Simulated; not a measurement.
C10H16, a cluster cut from cubic diamond. The state is a singlet with charge 0. Geometry PBE-D4/def2-SVP; atoms count from 1.

```xyz
26

C    -0.668   -1.045    0.920
C     1.531   -0.205    0.014
C    -0.334    1.420    0.507
C    -0.529   -0.170   -1.441
C    -1.000    0.374    1.424
C     1.194    1.212    0.520
C     0.861   -1.248    0.932
C    -1.194   -1.212   -0.520
C     1.000   -0.374   -1.424
C    -0.861    1.248   -0.932
H    -1.149   -1.798    1.582
H     2.632   -0.353    0.024
H    -0.574    2.442    0.872
H    -0.909   -0.292   -2.478
H    -0.643    0.501    2.469
H    -2.101    0.526    1.439
H     1.590    1.354    1.549
H     1.688    1.974   -0.122
H     1.250   -1.149    1.969
H     1.113   -2.275    0.590
H    -0.979   -2.239   -0.888
H    -2.299   -1.089   -0.539
H     1.254   -1.386   -1.808
H     1.490    0.359   -2.101
H    -1.959    1.415   -0.959
H    -0.403    2.010   -1.600
```

Single mean-field runs in def2-TZVP are fitted with def2-universal-jkfit.

(1) Estimate the Mulliken populations from the PBE0/def2-TZVP orbitals of the program.

(2) And the Mayer bond orders between heavy atoms (over 0.3)?

Results:

(1) 
| atom | charge (e) |
| --- | --- |
| C1 | 0.07 |
| C2 | 0.07 |
| C3 | 0.07 |
| C4 | 0.07 |
| C5 | -0.30 |
| C6 | -0.30 |
| C7 | -0.30 |
| C8 | -0.30 |
| C9 | -0.30 |
| C10 | -0.30 |
| H11 | 0.08 |
| H12 | 0.08 |
| H13 | 0.08 |
| H14 | 0.08 |
| H15 | 0.10 |
| H16 | 0.10 |
| H17 | 0.10 |
| H18 | 0.10 |
| H19 | 0.10 |
| H20 | 0.10 |
| H21 | 0.10 |
| H22 | 0.10 |
| H23 | 0.10 |
| H24 | 0.10 |
| H25 | 0.10 |
| H26 | 0.10 |
Mulliken values depend strongly on the basis.

(2) C1–C5 1.01 (1.54 Å); C1–C7 1.01 (1.54 Å); C1–C8 1.01 (1.54 Å); C2–C6 1.01 (1.54 Å); C2–C7 1.01 (1.54 Å); C2–C9 1.01 (1.54 Å); C3–C5 1.01 (1.54 Å); C3–C6 1.01 (1.54 Å); C3–C10 1.01 (1.54 Å); C4–C8 1.01 (1.54 Å); C4–C9 1.01 (1.54 Å); C4–C10 1.01 (1.54 Å).
